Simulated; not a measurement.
Values are calculated unless marked as measured or tabulated.
Task: Ionisation of the rutherfordium ion Rf3+, [Rn] 5f14 7s1, to Rf4+, [Rn] 5f14, under several functionals. Dirac Kohn-Sham, spin-unpolarised, spherical densities, point nucleus; a radial shooting solver on a logarithmic mesh with Libxc functionals. Known Delta-SCF values: OLYP 31.913 eV; XLYP 32.361 eV; LDA (Slater exchange, Perdew-Wang correlation) 32.347 eV. What does exchange-only B88 give, and what is its highest occupied eigenvalue?

Result: 31.286 eV by Delta-SCF; the 7s1/2 eigenvalue is -27.289 eV. NIST: 31.87 eV (theoretical).

Beside tabulated values, note that spin-unpolarised runs miss the spin-polarisation part of the exchange energy of open shells.

Run times: 10 timed runs behind this took 0.23 to 0.25 s of wall time each (median 0.24 s), on one thread (processor not recorded).
